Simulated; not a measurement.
# Abstraction of Br: CH2BrF + CH2Br → CH2F + CH2Br2

Species: CH2BrF (bromofluoromethane) `FCBr`, singlet; CH2Br `[CH2]Br`, doublet; CH2F `[CH2]F`, doublet; CH2Br2 (dibromomethane) `BrCBr`, singlet. A radical takes Br: the energy is the difference in strength between two C–Br bonds in different surroundings.

Shapes, held fixed at every level: PBE0-D4/def2-TZVP. Programs: an electronic-structure code. The zero-point and thermal change to 298 K, harmonic and unscaled (PBE0-D4/def2-TZVP), is +0.2 kJ/mol.

Question: Estimate ΔH(298 K) of this reaction.

Answer: The highest level, CCSD(T)/def2-TZVPP, gives ΔH(298 K) = +19.0 kJ/mol; the levels span +12.4 to +23.2. The column of differences is taken from that level and isn't an error. No measured value is set beside it here. Open shells run unrestricted. Relativity is left out for Br. Outer-core shells of Br are correlated, in sets that cover them unevenly. Core time is wall time times threads, on shared x86 and Arm servers, and rough.

```csv
level,kind,ΔH(298 K) (kJ/mol),less CCSD(T)/def2-TZVPP,core time (sum over the molecules)
MP2/def2-SVP,perturbation theory,+12.4,-6.6,–
r2SCAN-D4/def2-TZVPP,meta-GGA,+23.2,+4.2,25 s
B3LYP-D4/def2-TZVPP,global hybrid,+19.1,+0.1,19 s
BHLYP-D4/def2-TZVPP,global hybrid,+18.4,-0.6,15 s
wB97M-V/def2-TZVPP,range-separated hybrid,+19.6,+0.6,48 s
wB97X-V/def2-TZVPP,range-separated hybrid,+20.0,+1.0,38 s
CCSD/def2-SVP,coupled cluster or CI,+18.6,-0.4,–
CCSD(T)/def2-TZVPP,coupled cluster or CI,+19.0,0.0,82 s
```

Cost: 32 timed runs behind this (inputs of 4 to 5 atoms) took 0.6 to 27 s of wall time each (median 2.8 s), on 2 to 4 threads of Arm Neoverse V1 (where recorded). For example: CCSD(T)/def2-SVP single point (4 runs), 0.6 to 2.5 s each; PBE0-D4/def2-TZVP vibrational analysis (4 runs), 8 to 27 s each. This isn't a like-for-like benchmark. Some hosts were shared, and the program was a development build.
